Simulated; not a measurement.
Ligand exchange: Ge(CH3)4 + C2H8SeSi → GeH(CH3)3 + C3H10SeSi

Species: Ge(CH3)4 (tetramethylgermane), singlet; C2H8SeSi `CC[Se][SiH3]`, singlet; GeH(CH3)3, singlet; C3H10SeSi `CC[Se][SiH2]C`, singlet. The partners trade CH3 for H: Ge–CH3 and Si–H bonds give way to Ge–H and Si–CH3.

Shapes, held fixed at every level: PBE0-D4/def2-TZVP. Flexible molecules stand in one conformer, not always the lowest. Programs: an electronic-structure code. Electronic energies: no zero-point or thermal term.

(1) Estimate ΔE of this reaction.

Answers

(1) The highest level, CCSD(T)/def2-TZVPP, gives ΔE = -8.8 kJ/mol; the levels span -15.4 to -8.5. The column of differences is taken from that level and isn't an error. No measured value is set beside it here. Relativity is left out for Ge, Se. Outer-core shells of Ge, Se are correlated, in sets that cover them unevenly.

```tsv
level	kind	ΔE (kJ/mol)	less CCSD(T)/def2-TZVPP
HF/def2-TZVPP	Hartree–Fock	-12.4	-3.6
PBE-D4/def2-TZVPP	GGA	-15.3	-6.5
r2SCAN-D4/def2-TZVPP	meta-GGA	-15.4	-6.6
PBE0-D4/def2-TZVPP	global hybrid	-15.4	-6.6
MP2/def2-TZVPP	perturbation theory	-8.5	+0.3
CCSD/def2-TZVPP	coupled cluster or CI	-8.9	-0.1
CCSD(T)/def2-TZVPP	coupled cluster or CI	-8.8	0.0
```

Timing: 18 timed runs behind this (inputs of 12 to 17 atoms) needed 2 s to 3.5 min of wall time each (median 5.8 s), on 2 to 4 threads of various AMD EPYC, Arm Neoverse and Intel Xeon processors, plus one NVIDIA H100 GPU for 8 of the runs. The hosts and some GPUs were shared with other jobs. The program was a development build.
